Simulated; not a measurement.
Results of a calculation; reference values are marked as such.
Exchange energies: the exact (Fock) value of the Kohn-Sham orbitals and density-functional approximations, in hartree. Species: Zn2+ [Ar] 3d10; Rn [Rn]. Level of theory: non-relativistic Kohn-Sham, PBE, spin-polarised, spherical densities, point nucleus (a radial shooting solver on a logarithmic mesh with Libxc functionals). Every spin shell is full or empty, so the densities are truly spherical. Functionals are evaluated on that one density, not self-consistently.

functional,Zn2+,Rn
exact,-69.1549,-387.363
LDA,-65.168,-372.95
B88,-69.372,-387.44
RPBE,-69.247,-386.32
PW91,-69.331,-387.37
PW86,-69.423,-385.61
OPTX,-69.823,-394.83
SOGGA,-67.437,-380.42
B86b,-69.381,-387.18
EV93,-69.475,-385.12
SCAN,-69.431,-387.42
r2SCAN,-69.265,-386.50
MS2,-69.046,-384.63
Tao-Mo,-68.902,-384.00

Cost: of two timed runs behind this, the shorter took 0.24 s of wall time and the longer 0.43 s, on one thread (processor not recorded).
